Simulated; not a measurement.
Results of a calculation; reference values are marked as such.
All-electron atom: Lv in [Rn] 5f14 6d10 7s2 7p4 (a chosen configuration; the ground configuration is not known). Level of theory: Dirac Kohn-Sham, PBE, spin-unpolarised, spherical densities, finite nucleus; open shells fill j = l - 1/2 first; Fermi nuclear charge, rms radius 6.12 fm (estimated from 0.836 A^(1/3) + 0.57 fm) (a radial shooting solver on a logarithmic mesh with Libxc functionals).

Radial electron density D(r) = 4 pi r^2 rho(r):

```
   r/bohr * D(r) (the largest magnitude, 240, reaches the edge; | marks zero)
0.0008282 |                 *
0.0009719 |                    *
 0.001141 |                       *
 0.001349 |                           *
 0.001583 |                              *
 0.001858 |                                  *
  0.00218 |                                      *
 0.002579 |                                          *
 0.003027 |                                             *
 0.003552 |                                               *
 0.004168 |                                                 *
 0.004931 |                                                  *
 0.005787 |                                                 *
 0.006791 |                                                *
 0.007969 |                                              *
 0.009427 |                                           *
  0.01106 |                                         *
  0.01298 |                                        *
  0.01523 |                                          *
  0.01788 |                                             *
  0.02115 |                                                 *
  0.02482 |                                                    *
  0.02912 |                                                     *
  0.03418 |                                                    *
  0.04043 |                                                *
  0.04744 |                                             *
  0.05568 |                                             *
  0.06534 |                                                 *
  0.07729 |                                                      *
   0.0907 |                                                      *
   0.1064 |                                                *
   0.1249 |                                         *
   0.1478 |                                      *
   0.1734 |                                         *
   0.2035 |                                           *
   0.2388 |                                      *
   0.2825 |                           *
   0.3315 |                    *
    0.389 |                  *
   0.4565 |                  *
   0.5357 |                 *
   0.6337 |             *
   0.7436 |         *
   0.8727 |       *
    1.024 |     *
    1.211 |   *
    1.422 |  *
    1.668 | *
    1.958 | *
    2.316 |*
    2.718 |*
    3.189 *
    3.743 *
    4.427 *
    5.195 *
    6.097 *
    7.155 *
    8.464 *
    9.932 *
    11.66 *
```

D(r) has 5 maxima, at r = 0.00497, 0.0287, 0.0844, 0.199, 0.456 bohr, and minima at 0.0128, 0.0506, 0.145, 0.389 bohr, inside which lie 2.33, 10.42, 30.32, 63.83 electrons.

The calculation behind this took 0.21 s (wall time) on one thread (processor not recorded).
